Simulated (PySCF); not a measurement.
## Ions at one geometry of AcH3(H2O)

PySCF 2.14.0, RKS PBE0, Ac Stuttgart RSC 1997 with ECP60, H def2-SVP, O def2-SVP; non-relativistic Hamiltonian with scalar-relativistic core potentials where named; density fitting; no spin-orbit coupling; singlets restricted, open shells unrestricted. The geometry is relaxed for charge 0, singlet, vacuum:

```xyz
7

Ac    0.1675   -0.1678    0.1678
H     1.3683    1.2400    1.3904
H    -1.2125   -1.3930    1.3930
H     1.3683   -1.3904   -1.2400
O    -1.3835    1.3733   -1.3733
H    -1.7033    2.2632   -1.1731
H    -1.7033    1.1731   -2.2632
```

Energies count from the relaxed state; an electron taken off or put on is at rest in vacuum. Charges and spins are Mulliken's.

```json
{"state": "charge 0, singlet, vacuum", "energy (eV)": "0.00", "spin squared": "0.00", "charge on Ac1 (e)": "0.45", "spin on Ac1 (e)": "0.00", "dipole about the centre of mass (D)": "8.26"}
{"state": "charge -1, doublet, vacuum", "energy (eV)": "-0.47", "spin squared": "0.75", "charge on Ac1 (e)": "-0.41", "spin on Ac1 (e)": "0.86", "dipole about the centre of mass (D)": "4.97"}
```

Q: What does the state charge +1, doublet, vacuum give?

A: energy (eV) 7.84, spin squared 0.77, charge on Ac1 (e) 1.01, spin on Ac1 (e) 0.08, dipole about the centre of mass (D) 5.82.

With an electron taken off (doublet) the charges change, summed by element, by Ac +0.56 e, H +0.46 e, O -0.02 e. The vertical ionisation energy is 7.84 eV, against −ε(HOMO) = 5.86 eV of the relaxed state. The level lies 2.0 eV too high, as is usual for semilocal functionals and global hybrids, which keep a self-interaction error.

With an electron put on (doublet) the charges change, summed by element, by Ac -0.86 e, H -0.17 e, O +0.03 e. The vertical electron affinity is 0.47 eV, against −ε(LUMO) = 1.44 eV of the relaxed state. The basis has no diffuse functions, which an added electron needs. The added electron's level lies above zero.

Open shells may have lower solutions than those found.

Time and hardware: 4 timed runs behind this (inputs of 7 atoms) took 6.8 to 54 s of wall time each, on 2 threads of Intel Xeon Platinum 8488C (Sapphire Rapids). The hosts were shared with other jobs, which can slow a run.
